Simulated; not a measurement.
Born–Oppenheimer molecular dynamics of GeH4OSSn (8 atoms, charge 0, multiplicity 1). It starts at the highest image of a converged band. Of that band: Neighbouring images differ by up to 1.5 eV, so the band resolves the path poorly. A vibrational analysis at the climbing image gives one clearly imaginary mode, 1517i cm⁻¹: a first-order saddle point.

Computed with RHF/def2-mTZVP.

| Property | Result |
| --- | --- |
| ensemble | NVE (velocity Verlet) |
| time step | 0.5 fs |
| steps asked | 200 |
| starting velocities drawn for | 300 K |
| seed | 7665 |

Frames 1 fs apart, positions in Å, forces in eV/Å.

Velocities at 25.0 fs (Å/ps):

```
O 5.29 1.50 4.51
Ge -2.61 0.63 -5.06
S 4.18 -2.63 5.75
Sn -1.00 0.32 -0.41
H -1.47 22.30 8.00
H 51.10 -41.79 148.59
H 26.43 -8.93 11.97
H 13.15 4.80 -10.66
```

```xyz
8
Properties=species:S:1:pos:R:3:forces:R:3 time_fs=25.0 energy_less_start_eV=-1.511 T=2248
O 0.213 -0.502 1.182 -0.49 -1.00 -0.41
Ge 0.684 1.125 1.081 -0.14 3.42 0.62
S 0.118 1.033 -1.499 0.57 0.09 2.24
Sn -0.662 -1.042 -0.580 0.03 0.25 0.59
H 2.128 1.508 1.713 -0.87 -0.67 -1.19
H -0.200 2.424 1.987 0.84 -2.23 -1.77
H -0.109 -2.536 -1.218 0.03 0.27 0.16
H -2.307 -1.046 -0.119 0.02 -0.14 -0.23
8
Properties=species:S:1:pos:R:3:forces:R:3 time_fs=26.0 energy_less_start_eV=-1.386 T=2088
O 0.218 -0.501 1.186 -0.59 -1.13 -0.58
Ge 0.681 1.126 1.076 0.11 3.39 1.13
S 0.122 1.031 -1.493 0.55 0.22 2.25
Sn -0.663 -1.042 -0.581 0.40 0.05 0.65
H 2.122 1.527 1.715 -0.80 -0.73 -1.34
H -0.145 2.371 2.126 0.58 -2.06 -2.12
H -0.083 -2.543 -1.205 -0.06 0.42 0.19
H -2.294 -1.042 -0.131 -0.21 -0.15 -0.18
8
Properties=species:S:1:pos:R:3:forces:R:3 time_fs=27.0 energy_less_start_eV=-1.303 T=1981
O 0.223 -0.500 1.190 -0.68 -1.24 -0.75
Ge 0.679 1.128 1.071 0.25 3.19 1.49
S 0.127 1.028 -1.486 0.53 0.34 2.24
Sn -0.664 -1.041 -0.581 0.76 -0.11 0.74
H 2.109 1.539 1.704 -0.59 -0.73 -1.42
H -0.085 2.300 2.246 0.30 -1.81 -2.37
H -0.057 -2.547 -1.191 -0.13 0.51 0.19
H -2.283 -1.039 -0.144 -0.43 -0.15 -0.12
8
Properties=species:S:1:pos:R:3:forces:R:3 time_fs=28.0 energy_less_start_eV=-1.269 T=1936
O 0.227 -0.501 1.194 -0.77 -1.32 -0.92
Ge 0.676 1.129 1.066 0.26 2.85 1.72
S 0.132 1.026 -1.478 0.51 0.46 2.21
Sn -0.665 -1.041 -0.581 1.04 -0.21 0.85
H 2.091 1.544 1.680 -0.25 -0.66 -1.44
H -0.022 2.210 2.343 0.00 -1.50 -2.51
H -0.032 -2.546 -1.174 -0.18 0.54 0.17
H -2.276 -1.038 -0.159 -0.61 -0.16 -0.08
8
Properties=species:S:1:pos:R:3:forces:R:3 time_fs=29.0 energy_less_start_eV=-1.278 T=1948
O 0.231 -0.502 1.197 -0.84 -1.37 -1.08
Ge 0.673 1.131 1.062 0.15 2.35 1.78
S 0.136 1.023 -1.470 0.47 0.58 2.17
Sn -0.666 -1.041 -0.581 1.22 -0.25 1.00
H 2.070 1.543 1.642 0.21 -0.52 -1.39
H 0.041 2.107 2.416 -0.30 -1.14 -2.54
H -0.009 -2.539 -1.156 -0.21 0.51 0.12
H -2.276 -1.038 -0.174 -0.70 -0.16 -0.06
8
Properties=species:S:1:pos:R:3:forces:R:3 time_fs=30.0 energy_less_start_eV=-1.318 T=1999
O 0.235 -0.503 1.199 -0.90 -1.40 -1.24
Ge 0.671 1.134 1.058 -0.06 1.71 1.69
S 0.141 1.021 -1.462 0.42 0.70 2.11
Sn -0.666 -1.040 -0.581 1.26 -0.24 1.18
H 2.051 1.537 1.591 0.76 -0.32 -1.29
H 0.102 1.992 2.464 -0.60 -0.71 -2.43
H 0.012 -2.528 -1.137 -0.21 0.42 0.05
H -2.281 -1.040 -0.190 -0.67 -0.16 -0.07
8
Properties=species:S:1:pos:R:3:forces:R:3 time_fs=31.0 energy_less_start_eV=-1.371 T=2067
O 0.238 -0.506 1.201 -0.95 -1.40 -1.40
Ge 0.668 1.137 1.054 -0.29 0.98 1.43
S 0.146 1.019 -1.452 0.37 0.80 2.04
Sn -0.667 -1.040 -0.581 1.17 -0.17 1.39
H 2.039 1.528 1.527 1.30 -0.09 -1.17
H 0.156 1.871 2.490 -0.87 -0.22 -2.16
H 0.031 -2.512 -1.117 -0.19 0.27 -0.03
H -2.293 -1.043 -0.207 -0.54 -0.16 -0.10
8
Properties=species:S:1:pos:R:3:forces:R:3 time_fs=32.0 energy_less_start_eV=-1.423 T=2134
O 0.240 -0.510 1.201 -0.98 -1.40 -1.55
Ge 0.666 1.139 1.050 -0.38 0.20 1.01
S 0.151 1.018 -1.442 0.30 0.90 1.95
Sn -0.667 -1.040 -0.581 0.98 -0.07 1.59
H 2.040 1.518 1.452 1.67 0.12 -1.07
H 0.203 1.747 2.494 -1.11 0.31 -1.68
H 0.048 -2.495 -1.098 -0.14 0.08 -0.13
H -2.310 -1.048 -0.224 -0.33 -0.15 -0.14
8
Properties=species:S:1:pos:R:3:forces:R:3 time_fs=33.0 energy_less_start_eV=-1.462 T=2184
O 0.241 -0.514 1.201 -1.00 -1.38 -1.69
Ge 0.663 1.142 1.046 -0.15 -0.51 0.44
S 0.156 1.016 -1.432 0.22 0.99 1.86
Sn -0.668 -1.040 -0.581 0.72 0.04 1.78
H 2.056 1.509 1.367 1.67 0.25 -1.00
H 0.238 1.627 2.483 -1.30 0.88 -0.98
H 0.064 -2.476 -1.080 -0.08 -0.12 -0.23
H -2.330 -1.054 -0.243 -0.08 -0.15 -0.18
8
Properties=species:S:1:pos:R:3:forces:R:3 time_fs=34.0 energy_less_start_eV=-1.470 T=2194
O 0.243 -0.519 1.200 -1.01 -1.35 -1.81
Ge 0.661 1.145 1.043 0.48 -1.09 -0.30
S 0.162 1.015 -1.421 0.13 1.08 1.74
Sn -0.668 -1.039 -0.581 0.46 0.12 1.92
H 2.088 1.502 1.273 1.23 0.27 -0.92
H 0.262 1.515 2.463 -1.43 1.41 -0.11
H 0.079 -2.459 -1.064 -0.02 -0.31 -0.32
H -2.351 -1.062 -0.264 0.17 -0.14 -0.20
8
Properties=species:S:1:pos:R:3:forces:R:3 time_fs=35.0 energy_less_start_eV=-1.432 T=2144
O 0.243 -0.525 1.198 -0.99 -1.29 -1.89
Ge 0.658 1.147 1.039 1.37 -1.48 -1.10
S 0.167 1.014 -1.409 0.03 1.15 1.62
Sn -0.669 -1.039 -0.580 0.24 0.16 1.99
H 2.132 1.498 1.169 0.45 0.21 -0.75
H 0.271 1.417 2.442 -1.48 1.83 0.75
H 0.094 -2.444 -1.051 0.02 -0.46 -0.40
H -2.371 -1.071 -0.286 0.38 -0.12 -0.22
8
Properties=species:S:1:pos:R:3:forces:R:3 time_fs=36.0 energy_less_start_eV=-1.355 T=2046
O 0.243 -0.532 1.194 -0.96 -1.20 -1.93
Ge 0.656 1.150 1.035 2.23 -1.70 -1.76
S 0.172 1.014 -1.397 -0.07 1.21 1.49
Sn -0.669 -1.039 -0.580 0.08 0.13 2.00
H 2.180 1.496 1.059 -0.42 0.11 -0.46
H 0.267 1.335 2.427 -1.42 2.09 1.32
H 0.108 -2.434 -1.042 0.03 -0.53 -0.44
H -2.387 -1.081 -0.310 0.54 -0.11 -0.21
```

Of the whole run (100 fs, mean temperature of the second half 2086 K): The conserved energy stayed within 0.51 meV per atom of its start (net change -0.42 meV per atom), so the integration is sound. The system heated up, since it started high on the potential surface and ran downhill. A run of 0.1 ps of so small a system gives no equilibrium averages. The orbitals stay closed-shell, which can raise the energy where a bond breaks towards radicals; this wasn't checked here.

Time of the run: 12 min on 2 threads of Arm Neoverse V1, with other jobs on the host, peak memory 0.35 GiB.
